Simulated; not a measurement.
Species: the francium ion Fr72+. Configuration: [Ne] 3s2 3p3.

All-electron calculation, scalar-relativistic Kohn-Sham, PBEsol, spin-polarised, spherical densities, finite nucleus; open shells are filled with parallel spins first (spin-orbit coupling, left out, can overturn this in heavy ions); Fermi nuclear charge, rms radius 5.6951 fm. Program: a radial shooting solver on a logarithmic mesh with Libxc functionals.

Energy parts (hartree):
| part | energy |
|---|---|
| total | -17705.1515 |
| kinetic | 21179.0952 |
| electron-nucleus | -40154.2943 |
| Hartree | 1463.6229 |
| exchange-correlation | -193.5753 |

Orbitals (lengths in bohr, moments of r in powers of bohr):
orbital  occ.  eigenvalue (hartree)  <1/r>      <r^2>       <r^4>
1s up       1             -3959.237  111.3  0.0003056   2.621e-07
1s down     1             -3958.699  111.3  0.0003055   2.620e-07
2s up       1             -909.0103  26.48   0.004505  0.00003510
2s down     1             -908.6069  26.48   0.004502  0.00003502
2p up       3             -805.2915  22.73   0.003891  0.00002978
2p down     3             -804.7440  22.73   0.003889  0.00002972
3s up       1             -365.4401  10.57    0.02559   0.0009614
3s down     1             -363.7880  10.56    0.02563   0.0009657
3p up       3             -335.3576  9.499    0.02589    0.001016
3p down     0             -333.7177  9.493    0.02595    0.001022

The highest occupied level is 3p up at -9125.5 eV. Spin moment in Bohr magnetons: 3.

Timing: the run behind this took 0.11 s of wall time on one thread (processor not recorded).
